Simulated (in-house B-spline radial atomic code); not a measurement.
# At⁷¹⁺: 2s2 2p6 3s2 3p4 (with a hole in an inner shell)

Method: Dirac-Hartree-Fock, average of configuration, Fermi nucleus of rms radius 5.53912 fm. Calculated with a radial B-spline atomic code at the basis-set limit.

Screening seen three ways: the hydrogenic charge with the same mean radius, Z_r = [3n² - l(l+1)]/(2<r>), the one with the same energy, Z_e = n√(-2ε), and Slater's rules. Values are occupation-weighted means over j. An effective charge above Z reflects the relativistic contraction of the inner shells.

| shell | electrons | ε (eV) | <r> (bohr) | Z_r | Z_e | Slater |
| --- | --- | --- | --- | --- | --- | --- |
| 2s | 2 | -24375 | 0.06174 | 97.18 | 84.65 | 82.55 |
| 2p | 6 | -22043 | 0.05602 | 89.25 | 80.50 | 82.55 |
| 3s | 2 | -9752.9 | 0.1511 | 89.36 | 80.32 | 76.45 |
| 3p | 4 | -9058 | 0.1494 | 83.66 | 77.41 | 76.45 |

The least bound orbital is 3p3/2 at -8802 eV, and it is also the most diffuse (<r> = 0.1539 bohr).

Spin-orbit splittings of the orbital energies (j = l + 1/2 above j = l - 1/2 when positive): 2p 2887 eV, 3p 767.5 eV.

Time and hardware: the calculation behind this took 0.19 s on one thread (processor not recorded).
